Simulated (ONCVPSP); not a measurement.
How hard is this Sc ONCV potential?

ONCVPSP 4.0.1 input, shortened (lines: element, Z, core and valence counts, functional; n l f; lmax; l rc ep ncon nbas qcut; lloc lpopt rc5 dvloc0; l nproj debl; icmod fcfact rcfact), PBEsol, scalar-relativistic:

```
  Sc 21.00    3    4  -116133      upf
    1    0    2.00
    2    0    2.00
    2    1    6.00
    3    0    2.00
    3    1    6.00
    3    2    1.00
    4    0    1.00
    2
    0    1.70    0.00    5    8    7.90
    1    1.80    0.00    3    8    7.30
    2    1.35    0.00    5    9    6.60
    4    5    0.95    1.00
    0    3    1.80
    1    2    0.40
    2    2    1.00
    1    0.52    0.00
```

In the p channel the program set the typed energies aside and used -1.490, 0.250 Ha.

Task: For each optimised wave give the share of its norm inside rc, the residual kinetic energy above qcut (Ha) and the cutoffs (Ha) for errors of 10, 1, 0.1 and 0.01 mHa per electron.

Result:

| wave | norm inside rc | residual KE | 10 mHa | 1 mHa | 0.1 mHa | 0.01 mHa |
| --- | --- | --- | --- | --- | --- | --- |
| 3s | 0.927 | 6.2e-06 | 16.7 | 22.3 | 26.6 | 30.6 |
| 4s | 0.054 | 2.5e-06 | 10.9 | 19.1 | 24.8 | 28.8 |
| s projector 3 | 0.108 | 1.4e-05 | 15.8 | 22.7 | 27.7 | 31.9 |
| 3p | 0.900 | 1.9e-07 | 12.8 | 16.7 | 20.1 | 22.6 |
| p projector 2 | 0.047 | 5.5e-08 | 9.5 | 14.1 | 18.1 | 21.3 |
| 3d | 0.433 | 4.8e-02 | 51.1 | 147.6 | 168.0 | 185.2 |
| d projector 2 | 0.160 | 3.9e-02 | 26.9 | 81.8 | 196.3 | 218.2 |

The occupied waves need 148 Ha and 168 Ha for 1 and 0.1 mHa.

Cost: the ONCVPSP run behind this took 4.3 s of wall time on one thread (processor not recorded).
